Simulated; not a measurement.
Problem. Valence configurations of Sg2+ (all share [Rn]). All-electron calculation, non-relativistic Kohn-Sham, r2SCAN, spin-unpolarised, spherical densities, point nucleus; meta-GGA in the generalised Kohn-Sham scheme; relativity is left out, which matters for an element this heavy. Program: a radial shooting solver on a logarithmic mesh with Libxc functionals. Order these by energy: 5f12.5 6d3 7s1 7p1.5; 5f14 6d2 7s2; 5f12 6d4 7s1 7p1; 5f12 6d5 7s1; 5f13 6d3 7s1 7p1; 5f14 6d2 7s1 7p1; 5f12 6d3 7s1 7p2; 5f14 6d3 7s1; 5f14 6d3.5 7s0.5; 5f13 6d3 7s2.

Solution. From the lowest, in eV above it: 5f14 6d3.5 7s0.5 0.000; 5f14 6d3 7s1 2.692; 5f14 6d2 7s2 8.650; 5f14 6d2 7s1 7p1 13.482; 5f13 6d3 7s2 52.967; 5f13 6d3 7s1 7p1 57.965; 5f12.5 6d3 7s1 7p1.5 89.154; 5f12 6d5 7s1 93.948; 5f12 6d4 7s1 7p1 107.48; 5f12 6d3 7s1 7p2 122.77. NIST lists [Rn] 5f14 6d3 7s1 as the ground configuration; this level of theory puts 5f14 6d3.5 7s0.5 lower, by 2.692 eV. The energies are those of spherical spin-averaged densities, not of single terms. Relativity is left out, which favours d and f over s occupation in heavy atoms.

Timing: 10 timed runs behind this took 0.15 to 0.16 s of wall time each (median 0.15 s), on one thread (processor not recorded).
